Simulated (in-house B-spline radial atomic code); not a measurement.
Values are calculated unless marked as measured or tabulated.
## From levels and matrix elements to observables: the francium ion Fr⁸⁴⁺

One electron outside the 1s2 core, from an all-electron radial atomic-structure program (B-spline basis): Brueckner orbitals with a screened correlation potential on Dirac-Hartree-Fock, Breit and QED terms for the lowest states, dipole elements in length form with static core polarisation. The core's own polarisability, by RPA, is 9.767e-08 bohr³.

```
state  removal energy (cm⁻¹)  size of the reduced dipole element to 2s1/2 (a.u.)
2s1/2              231340637                                                   -
3s1/2               99411277                                                   -
2p1/2              229276454                                             0.04085
2p3/2              203555545                                             0.06465
3p1/2               98865611                                             0.02591
3p3/2               91182907                                             0.02623
```

Use R = 109737.3 cm⁻¹, 1 hartree = 219474.6 cm⁻¹, c = 137.036 and 1 a.u. of rate = 4.1341e16 s⁻¹.

Question: Find the quantum defects of the two s states and predict 4s1/2.

Answer: With n* = 85 √(R/E): 2s1/2 has n* = 1.8513, δ = 0.1487; 3s1/2 has n* = 2.8241, δ = 0.1759. Ritz's form δ = δ0 + b/n*² gives b = -0.163, δ0 = 0.1964, so with n* ≈ 4 − 0.1759, δ = 0.1852 and E = R × 85²/(4 − 0.1852)² = 54482124 cm⁻¹. The program finds 54659412 cm⁻¹. In so highly charged an ion δ holds relativistic, Breit and QED shifts that Ritz's form doesn't follow, and the higher level lacks the last two.

Question: What are the wavelength, oscillator strength and rate of 2s1/2–2p3/2?

Answer: ΔE = 27785092 cm⁻¹ = 126.59819 hartree, λ = 0.35991 nm in vacuum. f = (2/3) ΔE D²/(2j + 1 of the lower state) = (2/3) × 126.59819 × 0.06465²/2 = 0.1764. A = (4/3) ΔE³ D²/(c³ (2j' + 1)) = 1.0985e-03 a.u. = 4.541e+13 s⁻¹, a partial lifetime of 2.202e-05 ns.

Time and hardware: the run behind this took 18 s (wall time) on one thread (processor not recorded).
